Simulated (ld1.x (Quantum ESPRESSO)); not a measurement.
The numbers below are computed, except where a source is named.
## Pseudopotentials across the periodic table

Generated with ld1.x 7.5 (TM, RRKJ, ultrasoft, PAW), atompaw 4.2 or ONCVPSP 4.0.1. The cutoff is in Ry: for ld1.x and atompaw files where the sum of valence levels is converged to 10 mRy in a Bessel basis, for ONCV files where the hardest occupied wave has 1 mHa per electron of residual kinetic energy. The error is the largest all-electron minus pseudo excitation energy over each file’s own four to seven test configurations (ionisations up to +4, promotions, holes and added fractions of an electron), all of which were solved. The labels leave out finer settings (local radius, basis sizes, second energies), which also bear on the numbers. Spin-polarised tests are not counted. The rows are a selection from randomly drawn settings: files with unsolved tests, undetermined cutoffs or missed reference levels are left out.

| element | potential | cutoff (Ry) | largest error (meV) | bound ghosts |
| --- | --- | --- | --- | --- |
| B | TM, PBE, scalar-relativistic, rc 1.00/2.90/2.25 (spd), local s, core correction yes, reference 2s1 2p0 | 50 | +662 | none |
| Se | TM semilocal, PBEsol, scalar-relativistic, rc 1.35/1.90/1.40 (spd), local p, core correction yes, reference 4s2 4p4 | 40 | -145 | none |
| Nb | TM semilocal, LDA (PZ), scalar-relativistic, rc 2.45/3.75/2.00 (spd), local s, core correction yes, reference 4d4 5s1 5p0 | 35 | -449 | none |
| Cd | TM, LDA (PZ), scalar-relativistic, rc 2.20/2.30/1.35 (spd), local s, core correction yes, reference 4d10 5s1.5 5p0 | 80 | -1010 | none |
| Hf | ultrasoft, PBE, scalar-relativistic, rc 3.20/4.05/3.20 (spd), local smoothed, core correction yes, reference 5d2 6s2 6p0 | 8 | -925 | none |
| Pt | TM, PBEsol, scalar-relativistic, rc 2.25/3.00/2.05 (spd), local p, core correction no, reference 5d9 6s1 6p0 | 40 | -509 | none |
| Cf | TM, PBE, scalar-relativistic, rc 3.45/4.20/3.60/4.30 (spdf), local s, core correction yes, reference 6d1 7s2 7p0 | 10 | -60 | none |

Task: Fill in the row for Se: PAW, PBE, scalar-relativistic, rc 1.65/2.00 (sp), local smoothed, core correction yes, reference 4s2 4p4.

Result: cutoff 15 Ry, largest error -101 meV, bound ghosts: none.

Cost: 8 timed runs behind this took 0.69 to 2.6 s of wall time each (median 1.4 s), on one thread (processor not recorded).
